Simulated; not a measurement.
C2HO (SMILES [CH]=C=O), doublet, at a GFN2-xTB geometry; MP2/def2-SVP.

A correct input:

Here is a job for the program.
Input:
```yaml
crystal:
  periodic: [false, false, false]
  atoms:
    - {symbol: C, position_ang: [0.02096193, -0.29118014, -1.19660672]}
    - {symbol: C, position_ang: [0.00440730, 0.00402097, 0.01711055]}
    - {symbol: H, position_ang: [0.10767277, -0.53985429, -2.20994473]}
    - {symbol: O, position_ang: [-0.03248602, 0.28285117, 1.16086522]}
basis:
  gaussian:
    orbitals: def2-SVP
magnetization: {spin_polarized: true, initial_magnetization: 1}
correlation: {method: mp2}
```

It converges to -151.36192 Eh.

Edit:
```diff
-    - {symbol: H, position_ang: [0.10767277, -0.53985429, -2.20994473]}
+    - {symbol: H, position_ang: [0.04697518, -0.36578238, -1.50060812]}
```

**Question.** Predict the outcome of the edited job.

**Answer.** Two atoms were placed far too close. The run ends without an error, but with the wrong result: -148.17001 Eh against -151.36192 Eh for the correct input (3.19 Eh). Signs: <S^2> 0.84 in place of 0.83.

Edit:
```diff
     orbitals: def2-SVP
-magnetization: {spin_polarized: true, initial_magnetization: 1}
+magnetization: {spin_polarized: true, initial_magnetization: 2}
 correlation: {method: mp2}
```

**Question.** What does the program do after this edit?

**Answer.** initial_magnetization was given the multiplicity, not the unpaired electrons. The program stops before any SCF cycle: `Error: a molecule whose nuclei and cores have a total charge of 21 cannot have a net charge of 0 together with 2 unpaired electrons`.

Edit:
```diff
   atoms:
-    - {symbol: C, position_ang: [0.02096193, -0.29118014, -1.19660672]}
+    - {symbol: C, position: [0.02096193, -0.29118014, -1.19660672]}
```

**Question.** What happens when this is run?

**Answer.** position was typed without its unit. The program stops before any SCF cycle: `Error: invalid value for 'crystal.atoms': an atom of a molecule in open space has symbol and position_ang alone`.

Edit:
```diff
 crystal:
-  periodic: [false, false, false]
+  periodic: [true, true, true]
   atoms:
```

**Question.** What happens when this is run?

**Answer.** periodic was left true beside a Gaussian basis. The program stops before any SCF cycle: `Error: YAML parse error: error: line 2 column 3: crystal: missing field 'lattice' (a structure is typed as 'lattice' and 'atoms', a molecule's as 'atoms' in Å alone, or read from a run's directory, 'checkpoint')`.
